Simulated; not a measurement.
A made-up structure of C$_{2}$H$_{4}$Si$_{2}$, singlet:

C1  (0.920, -1.697, 0.126)
C2  (1.129, -0.475, 0.378)
Si3  (0.346, 1.181, 0.300)
Si4  (-0.704, -0.793, -0.387)
H5  (0.992, 2.116, -0.649)
H6  (0.099, 1.800, 1.622)
H7  (-1.842, -1.225, 0.451)
H8  (0.016, 2.354, 1.028)
(Å)

It is relaxed with PBE-D4/def2-SVP and then PBE0-D4/def2-TZVP. Atoms count as bonded within 1.22 times the sum of their covalent radii (H–H: 0.88 Å). The end point is not checked to be a true minimum.

(1) Does its bonding change? (Judge from chemistry; the calculation decides.)

## Answers

(1) The calculation gives: Yes. Formed: none; broken: C2–Si4, Si3–H6, Si3–H8.

Where it ends: The first stage lowers the energy by 3.34 eV in 21 steps. It ends as a complex of C₂H₂Si₂ (C1#C[SiH]=[SiH]1) + H₂:
C1  (0.947, -1.466, 0.011)
C2  (0.954, -0.467, 0.797)
Si3  (-0.071, 0.833, -0.041)
Si4  (-0.753, -1.257, -0.817)
H5  (0.816, 1.762, -0.822)
H6  (0.119, 2.719, 1.983)
H7  (-1.782, -1.896, 0.082)
H8  (0.727, 3.033, 1.677)
(Å)

For scale, one of the runs: PBE0-D4/def2-TZVP relaxation, 160 basis functions, launched by `dft run in.yaml --threads 2 --pin off --events-out ev --progress --plain --max-ram 4352MiB`. Hardware: 2 CPU threads of an Arm Neoverse V2, shared host. Wall time about 65 s.
